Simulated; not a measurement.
Al(SeMe2)Et3 (C₈H₂₁AlSe), relaxed as a singlet with RKS PBE-D4/def2-SVP, starting from the GFN2-xTB geometry. Force threshold 0.03 eV/Å.

Start:

```xyz
31

Al    0.079   -0.410    0.558
Se    0.015    0.952   -1.781
C     1.060    2.479   -1.190
C    -1.738    1.713   -1.439
H     0.813    2.696   -0.154
H     0.839    3.334   -1.827
H     2.111    2.220   -1.272
H    -1.880    1.801   -0.362
H    -1.804    2.688   -1.919
H    -2.483    1.042   -1.858
C     0.008    1.060    1.937
C    -0.242    0.283    3.241
H    -0.761    1.844    1.867
H     0.962    1.597    2.054
H    -0.248    0.936    4.116
H    -1.198   -0.238    3.199
H     0.532   -0.470    3.385
C     1.856   -1.321    0.250
C     2.395   -1.319   -1.188
H     1.753   -2.372    0.563
H     2.639   -0.916    0.911
H     3.308   -1.910   -1.279
H     1.654   -1.727   -1.877
H     2.623   -0.302   -1.519
C    -1.614   -1.449    0.180
C    -1.608   -2.154   -1.186
H    -2.528   -0.840    0.251
H    -1.744   -2.225    0.950
H    -2.549   -2.672   -1.383
H    -1.446   -1.435   -1.997
H    -0.803   -2.885   -1.232
```

```csv
step,energy (eV),largest force component (eV/Å),SCF passes
1,-80544.1530,0.761,20
2,-80544.3762,0.388,19
3,-80544.3958,0.278,18
4,-80544.4036,0.106,20
5,-80544.4053,0.062,19
6,-80544.4070,0.036,19
7,-80544.4081,0.033,19
8,-80544.4089,0.071,18
9,-80544.4097,0.057,20
10,-80544.4113,0.062,18
11,-80544.4114,0.133,18
12,-80544.4127,0.074,20
13,-80544.4135,0.024,20
14,-80544.4143,0.015,19
15 (rejected),-80544.4068,0.383,18
16,-80544.4149,0.031,19
17 (rejected),-80544.4149,0.131,18
18,-80544.4154,0.030,19
19,-80544.4158,0.041,19
20 (rejected),-80544.4158,0.091,19
21,-80544.4162,0.023,19
22,-80544.4165,0.021,19
```

Force components are those of the run's own axes.

End:

```csv
atom,x (Å),y (Å),z (Å)
Al1,0.092,-0.389,0.452
Se2,-0.034,1.124,-1.712
C3,1.138,2.574,-1.108
C4,-1.755,1.987,-1.349
H5,0.881,2.855,-0.070
H6,1.047,3.438,-1.793
H7,2.169,2.175,-1.139
H8,-1.808,2.285,-0.285
H9,-1.883,2.859,-2.016
H10,-2.533,1.231,-1.561
C11,-0.123,0.940,1.942
C12,-0.297,0.244,3.307
H13,-1.000,1.606,1.762
H14,0.760,1.618,1.988
H15,-0.416,0.957,4.154
H16,-1.190,-0.418,3.320
H17,0.575,-0.398,3.556
C18,1.937,-1.123,0.185
C19,2.317,-1.637,-1.214
H20,2.055,-1.951,0.925
H21,2.672,-0.353,0.519
H22,3.346,-2.058,-1.263
H23,1.628,-2.434,-1.566
H24,2.272,-0.833,-1.983
C25,-1.515,-1.525,0.075
C26,-1.577,-2.252,-1.277
H27,-2.427,-0.899,0.216
H28,-1.574,-2.274,0.900
H29,-2.498,-2.863,-1.410
H30,-1.542,-1.547,-2.138
H31,-0.717,-2.941,-1.414
```

By distances, no bond broke or formed. The bond that changes most is Al1–Se2, from 2.71 to 2.64 Å (atoms count from 1).

The force fell under the threshold at step 13, but the optimiser went on and released 0.003 eV more. No frequencies were taken in this run, so the end may be a saddle point.

It took 5 min on 4 threads of AMD EPYC on a shared host.
